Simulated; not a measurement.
The multiplicity was assumed; other spin states weren't computed. The geometry has D3d symmetry (within 0.05 Å) and had no frequency check at the DFT level, so a distortion to lower symmetry isn't ruled out.

The numbers are results of an electronic-structure code with frozen-core CCSD(T)/def2-TZVPP // PBE0-D3(BJ)/def2-SVP, not measurements.

Input:
```yaml
crystal:
  periodic: [false, false, false]
  atoms:
    - { symbol: B, position_ang: [1.339569, -0.002182, 0.630186] }
    - { symbol: N, position_ang: [0.77889, 1.343425, 0.854457] }
    - { symbol: B, position_ang: [-0.66766, 1.159477, 0.633627] }
    - { symbol: N, position_ang: [-1.552507, 0.000456, 0.854943] }
    - { symbol: B, position_ang: [-0.67001, -1.159778, 0.630621] }
    - { symbol: N, position_ang: [0.776164, -1.347228, 0.850968] }
    - { symbol: N, position_ang: [1.552521, -0.000473, -0.854959] }
    - { symbol: B, position_ang: [0.670028, 1.159763, -0.630637] }
    - { symbol: N, position_ang: [-0.776146, 1.34721, -0.850984] }
    - { symbol: B, position_ang: [-1.339555, 0.002166, -0.630204] }
    - { symbol: N, position_ang: [-0.778872, -1.343441, -0.854473] }
    - { symbol: B, position_ang: [0.667678, -1.159495, -0.633644] }
basis:
  gaussian: { orbitals: def2-TZVPP }
correlation:
  method: ccsd_t
```

Output:

```
Functional definition: HF
2370 factors; integrals over basis functions are off by at most 1.3e-3 eV
mean field evaluation 1: about -12917.9855 eV, gradient 6.6e1 eV
mean field evaluation 2: about -12918.7764 eV, gradient 6.6e1 eV
mean field evaluation 4: about -12928.5108 eV, gradient 5.3e0 eV
mean field evaluation 8: about -12928.6311 eV, gradient 2.0e-1 eV
mean field evaluation 16: about -12917.9853 eV, gradient 6.6e1 eV
mean field -12928.63129836 eV, -475.1184368736 hartree, gradient 9.8e-7 eV, S^2 0.000000; 0 other end points of the search recorded, 0 dependent functions left out
12 core orbitals not correlated
reference -12928.63129836 eV, -475.1184368736 hartree; 24, 24 occupied and 336, 336 virtual orbitals, 2370 factors
second order -46.96279951 eV of doubles, -0.00000000 eV of singles
cycle   1  -45.07955319 eV  change     1.9e0 eV  update   1.9e-1
cycle   2  -46.40743910 eV  change    -1.3e0 eV  update   5.8e-2
cycle   3  -46.69904934 eV  change   -2.9e-1 eV  update   3.3e-2
cycle   4  -46.64394489 eV  change    5.5e-2 eV  update   1.0e-2
cycle   5  -46.63138261 eV  change    1.3e-2 eV  update   4.9e-3
cycle   6  -46.63684360 eV  change   -5.5e-3 eV  update   1.6e-3
cycle   7  -46.63588661 eV  change    9.6e-4 eV  update   5.7e-4
cycle   8  -46.63540047 eV  change    4.9e-4 eV  update   2.2e-4
cycle   9  -46.63561019 eV  change   -2.1e-4 eV  update   8.6e-5
cycle  10  -46.63566330 eV  change   -5.3e-5 eV  update   3.2e-5
perturbative correction -2.71943693 eV, -0.0999374640 hartree
Total energy: -12977.98639859 eV, -476.9322033529 hartree
```

Cost: around 14 core-minutes (rough).
